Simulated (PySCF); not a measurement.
Intended: C2H6Zn, charge +1, doublet, geometry from GFN2-xTB (such geometries of metal compounds can be far from the true shape) (a state made from the parent by changing its charge; the spin is typed, not shown lowest), PBE/pcseg-1 (PySCF).

Input for PySCF:
```python
from pyscf import gto, scf, dft

mol = gto.Mole()
mol.atom = '''
    Zn    0.000000    0.000000   -0.000000
    C     1.606730    0.230839   -1.292006
    H     2.248599   -0.630242   -1.126148
    H     2.080405    1.168535   -1.013931
    H     1.183561    0.253699   -2.292692
    C    -1.606730   -0.230839    1.292006
    H    -2.080405   -1.168535    1.013931
    H    -2.248599    0.630242    1.126148
    H    -1.183561   -0.253699    2.292692
'''
mol.basis = 'pcseg-1'
mol.charge = 1
mol.spin = 1
mol.verbose = 4
mol.build()

mf = dft.UKS(mol)
mf.xc = 'pbe'
mf.grids.level = 0
mf.kernel()
```

Output, abridged:

```
PySCF version 2.14.0

[INPUT] verbose = 4
[INPUT] num. atoms = 9
[INPUT] num. electrons = 47
[INPUT] charge = 1
[INPUT] spin (= nelec alpha-beta = 2S) = 1
[INPUT] symmetry False subgroup None
[INPUT] Mole.unit = angstrom
[INPUT] Symbol           X                Y                Z      unit          X                Y                Z       unit  Magmom
[INPUT]  1 Zn     0.000000000000   0.000000000000   0.000000000000 AA    0.000000000000   0.000000000000   0.000000000000 Bohr   0.0
[INPUT]  2 C      1.606730000000   0.230839000000  -1.292006000000 AA    3.036279656122   0.436222488868  -2.441537491295 Bohr   0.0
[INPUT]  3 H      2.248599000000  -0.630242000000  -1.126148000000 AA    4.249236273971  -1.190984772198  -2.128111295727 Bohr   0.0
[INPUT]  4 H      2.080405000000   1.168535000000  -1.013931000000 AA    3.931395678176   2.208211116969  -1.916051899206 Bohr   0.0
[INPUT]  5 H      1.183561000000   0.253699000000  -2.292692000000 AA    2.236606141716   0.479421628076  -4.332559967981 Bohr   0.0
[INPUT]  6 C     -1.606730000000  -0.230839000000   1.292006000000 AA   -3.036279656122  -0.436222488868   2.441537491295 Bohr   0.0
[INPUT]  7 H     -2.080405000000  -1.168535000000   1.013931000000 AA   -3.931395678176  -2.208211116969   1.916051899206 Bohr   0.0
[INPUT]  8 H     -2.248599000000   0.630242000000   1.126148000000 AA   -4.249236273971   1.190984772198   2.128111295727 Bohr   0.0
[INPUT]  9 H     -1.183561000000  -0.253699000000   2.292692000000 AA   -2.236606141716  -0.479421628076   4.332559967981 Bohr   0.0

nuclear repulsion = 157.569663182375
number of shells = 22
number of NR pGTOs = 173
number of NR cGTOs = 89
basis = pcseg-1
ecp = {}

******** <class 'pyscf.dft.uks.UKS'> ********
method = UKS
initial guess = minao
damping factor = 0
level_shift factor = 0
DIIS = <class 'pyscf.scf.diis.CDIIS'>
diis_start_cycle = 1
diis_space = 8
diis_damp = 0
SCF conv_tol = 1e-09
SCF conv_tol_grad = None
SCF max_cycles = 50
direct_scf = True
direct_scf_tol = 1e-13
number electrons alpha = 24  beta = 23
XC library pyscf.dft.libxc version 7.1.2
    S. Lehtola, C. Steigemann, M. J. T. Oliveira, and M. A. L. Marques,  SoftwareX 7, 1–5 (2018)
XC functionals = pbe
    J. P. Perdew, K. Burke, and M. Ernzerhof,  Phys. Rev. Lett. 77, 3865 (1996)
    J. P. Perdew, K. Burke, and M. Ernzerhof,  Phys. Rev. Lett. 78, 1396 (1997)
    J. P. Perdew, K. Burke, and M. Ernzerhof,  Phys. Rev. Lett. 77, 3865 (1996)
    J. P. Perdew, K. Burke, and M. Ernzerhof,  Phys. Rev. Lett. 78, 1396 (1997)
radial grids:
    Treutler-Ahlrichs [JCP 102, 346 (1995); DOI:10.1063/1.469408] (M4) radial grids

becke partition: Becke, JCP 88, 2547 (1988); DOI:10.1063/1.454033
pruning grids: <function nwchem_prune>
grids dens level: 0
symmetrized grids: False
atomic radii adjust function: <function treutler_atomic_radii_adjust>
small_rho_cutoff = 0
Set gradient conv threshold to 3.16228e-05
tot grids = 8320
init E= -1857.92467660542

cycle= 1 E= -1857.27083484275  delta_E= 0.654  |g|= 1.63  |ddm|= 2.24
cycle= 2 E= -1855.41975299163  delta_E= 1.85  |g|= 2.16  |ddm|= 3.94
cycle= 3 E= -1858.19185528117  delta_E= -2.77  |g|= 0.356  |ddm|= 3.42
cycle= 4 E= -1858.23031911445  delta_E= -0.0385  |g|= 0.24  |ddm|= 0.617
cycle= 5 E= -1858.26172570458  delta_E= -0.0314  |g|= 0.0417  |ddm|= 0.234
cycle= 6 E= -1858.26280398916  delta_E= -0.00108  |g|= 0.00728  |ddm|= 0.0587
cycle= 7 E= -1858.262834973  delta_E= -3.1e-05  |g|= 0.0015  |ddm|= 0.00899
cycle= 8 E= -1858.26283653212  delta_E= -1.56e-06  |g|= 0.000177  |ddm|= 0.00269
cycle= 9 E= -1858.26283656905  delta_E= -3.69e-08  |g|= 4.17e-05  |ddm|= 0.00051
cycle= 10 E= -1858.26283657072  delta_E= -1.67e-09  |g|= 6.49e-06  |ddm|= 0.0001
cycle= 11 E= -1858.26283657078  delta_E= -6.12e-11  |g|= 1.04e-06  |ddm|= 1.62e-05
Extra cycle  E= -1858.26283657078  delta_E= 7.73e-12  |g|= 1.82e-06  |ddm|= 2.35e-06
converged SCF energy = -1858.26283657078  <S^2> = 0.75750265  2S+1 = 2.0074886
```

Question: Find the mistake and give the fix.

Answer: grids.level = 0 is too coarse. The run ends without an error, but with the wrong result: -1858.26284 Eh against -1858.28965 Eh for the correct input (16.82 kcal/mol). Signs: electrons on the grid 46.996 in place of 47.000. Mend: leave the default.
```diff
 mf.xc = 'pbe'
-mf.grids.level = 0
 mf.kernel()
```
